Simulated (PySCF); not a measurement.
Spinor energies of Bk⁷⁰⁺ (berkelium, charge +70)

Start: [Ar] 3d9; 3d3/2 filled at m_j = -3/2, -1/2, +1/2, +3/2; 3d5/2 filled at m_j = -3/2, -1/2, +1/2, +3/2, +5/2. Calculated with PySCF 2.14 in an uncontracted even-tempered set (15 s from 25 bohr⁻², ratio 2.8; 13 p from 33 bohr⁻², ratio 2.8; 8 d from 33 bohr⁻², ratio 2.8; 3 f from 120 bohr⁻², ratio 3): generalised Hartree-Fock with the X2C-1e Hamiltonian and a Gaussian nucleus; one run each with spin-orbit coupling (SO) switched off, then screened by Boettger's factors.

| spinor shell | electrons | ε, spin-free (eV) | ε, screened SO (eV) | weight of nominal j (screened SO) | rms radius, screened SO (bohr) |
| --- | --- | --- | --- | --- | --- |
| 1s1/2 | 2 | -137373.5 | -137266.3 | 1.000 | 0.0140 |
| 2s1/2 | 2 | -30269.0 | -30235.4 | 1.000 | 0.0569 |
| 2p1/2 | 2 | -25631.6 | -29384.8 | 1.000 | 0.0474 |
| 2p3/2 | 4 | -25631.6 | -24354.1 | 1.000 | 0.0575 |
| 3s1/2 | 2 | -11105.7 | -11096.1 | 1.000 | 0.143 |
| 3p1/2 | 2 | -9791.9 | -10729.1 | 1.000 | 0.135 |
| 3p3/2 | 4 | -9791.9 | -9462.2 | 1.000 | 0.154 |
| 3d3/2 | 4 | -8788.9 | -8938.9 | 0.999 | 0.131 |
| 3d5/2 | 5 | -8788.9 | -8685.8 | 1.000 | 0.136 |

| quantity | spin-free | screened SO |
| --- | --- | --- |
| E (hartree) | -27260.84059 | -27381.86596 |
| M_J | 5/2 | 5/2 |
| ⟨J²⟩ | 8.750 | 8.750 |
| ⟨L²⟩ | 6.000 | 6.218 |
| ⟨S²⟩ | 0.750 | 0.969 |

Each row is a mean over spinors that exchange with the open shell spreads, by up to 36.863 eV (3p3/2).

Breit and QED terms are absent; they matter most for the inner s and p1/2 levels.

Densities and radii are taken from the X2C orbitals without a picture-change correction, which distorts them close to the nucleus.

Without spin-orbit coupling the j labels of p, d and f shells carry no meaning; the spin-free column gives the mean over the occupied spinors of each nl shell.

Of two timed runs behind this, the shorter took 6.8 s of wall time and the longer 6.9 s, on one thread of Arm Neoverse V1. The hosts were shared with other jobs. Work shared with other runs, such as the integrals, isn't counted.
